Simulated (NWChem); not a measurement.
```json
[
 {"": "A", "SMILES": "O[Si]Br", "formula": "SiHOBr, singlet", "geometry optimised at": "PBE-D3(BJ)/def2-SVP"},
 {"": "B", "SMILES": "ClC=C=C", "formula": "C3H3Cl", "geometry optimised at": "PBE0/def2-SVP"},
 {"": "C", "SMILES": "[F][Sb]([F])[F]", "formula": "SbF3", "geometry optimised at": "PBE0/def2-SVP"},
 {"": "D", "SMILES": "[SiH]Br", "formula": "SiHBr, singlet", "geometry optimised at": "PBE-D3(BJ)/def2-SVP"}
]
```

### Question
Rank by dipole moment, lowest first, as NWChem gives it at PBE/def2-TZVP; def2 core potentials past Kr. Flexible species stand in one conformer each, which need not be the lowest.

### Answer
D (0.93 D), B (1.55 D), A (2.58 D), C (3.74 D)
